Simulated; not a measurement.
Reactions of C$_{2}$H$_{10}$BNSi (`CBN[SiH2]C`).

Calculated with an electronic-structure code (gas phase, PBE0-D4/def2-TZVP geometries, no zero-point term in ΔE). CBS: MP2 limit from def2 TZ/QZ plus the TZ coupled-cluster correction, frozen cores. This one scheme is used for every species. DFT in def2-TZVPP. B3LYP here is the variant with VWN-RPA as its local correlation; programs differ in this. For Se outer-core shells are correlated without core-valence functions, which leaves a few kJ/mol of doubt a bond. Scalar relativity is left out up to krypton. Each species was taken in one conformer, which may not be the lowest.

| reaction | CCSD(T)/CBS(def2) (eV) |
| --- | --- |
| `CBN[SiH2]C` + `BN[SiH](C)C` → `BN([SiH2]C)[SiH](C)C` + `CBN` | -0.06 |
| `CBN[SiH2]C` + CH₃OH → `CBCO` + `C[SiH2]N` | 1.41 |
| `CBN[SiH2]C` + `C[Se][SiH2]O` → `CO[SiH2][Se]C` + `BN[SiH2]C` | 0.98 |
| `CBN[SiH2]C` + `CCS` → `CBSCC` + `C[SiH2]N` | 0.37 |
| `CBN[SiH2]C` + `S[SiH](Cl)Cl` → `C[SiH2]S[SiH](Cl)Cl` + `CBN` | ? |

Fill in the missing values. (An estimate is asked.)

Computed: `CBN[SiH2]C` + `S[SiH](Cl)Cl` → `C[SiH2]S[SiH](Cl)Cl` + `CBN`: -0.30 eV.

Largest T1 diagnostic: 0.012, for `CBSCC`.

Wall times of runs on species here: PBE0-D4/def2-TZVP vibrational analysis (9 runs), 29 s to 3.8 min each. They ran on 2 to 4 threads of Arm Neoverse V2 or Intel Xeon Platinum 8259CL (where recorded). Some shared hosts; development build.
